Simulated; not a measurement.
No, configuration [Xe] 4f14 5d10 5f14 6s1.75 6p6 7s2 6d0.25 (fractional occupations, a model configuration). Method: Dirac Kohn-Sham, exchange-only B88, spin-unpolarised, spherical densities, finite nucleus; open shells fill j = l - 1/2 first; Fermi nuclear charge, rms radius 5.9 fm (estimated from 0.836 A^(1/3) + 0.57 fm); computed with a radial shooting solver on a logarithmic mesh with Libxc functionals.

Unscreened Slater integrals over Kohn-Sham orbitals (eV). Large and small components are both included. Empty in this configuration: 7p1/2.

integral,value
"F0(6d3/2,6d3/2)",5.9612
"F2(6d3/2,6d3/2)",2.6307
"F0(6d3/2,7s1/2)",6.1949
"G2(6d3/2,7s1/2)",2.5927
"F0(6d3/2,5f7/2)",8.6277
"F2(6d3/2,5f7/2)",1.9564
"G3(6d3/2,5f7/2)",0.75457
"G5(6d3/2,5f7/2)",0.55216
"F0(6d3/2,5f5/2)",8.6597
"F2(6d3/2,5f5/2)",1.8781
"G1(6d3/2,5f5/2)",0.94930
"G3(6d3/2,5f5/2)",0.67757
"F0(6d3/2,7p1/2)",4.8609
"G1(6d3/2,7p1/2)",2.3515
"F0(7s1/2,7s1/2)",6.5549
"F0(7s1/2,5f7/2)",8.4440
"G3(7s1/2,5f7/2)",0.40204
"F0(7s1/2,5f5/2)",8.4684
"G3(7s1/2,5f5/2)",0.36151
"F0(7s1/2,7p1/2)",5.1436
"G1(7s1/2,7p1/2)",2.9477
"F0(5f7/2,5f7/2)",23.208
"F2(5f7/2,5f7/2)",11.301
"F4(5f7/2,5f7/2)",7.3327
"F6(5f7/2,5f7/2)",5.3712
"F0(5f7/2,5f5/2)",23.668
"F2(5f7/2,5f5/2)",11.554
"F4(5f7/2,5f5/2)",7.5066
"G2(5f7/2,5f5/2)",11.531
"G4(5f7/2,5f5/2)",7.4950
"G6(5f7/2,5f5/2)",5.4944
"F0(5f7/2,7p1/2)",5.8571
"G4(5f7/2,7p1/2)",0.13880
"F0(5f5/2,5f5/2)",24.152
"F2(5f5/2,5f5/2)",11.833
"F4(5f5/2,5f5/2)",7.7014
"F0(5f5/2,7p1/2)",5.8661
"G2(5f5/2,7p1/2)",0.14576
"F0(7p1/2,7p1/2)",4.3766

Timing: the run behind this took 0.24 s of wall time on one thread of Arm Neoverse V2. The host was shared with other jobs, which can slow a run.
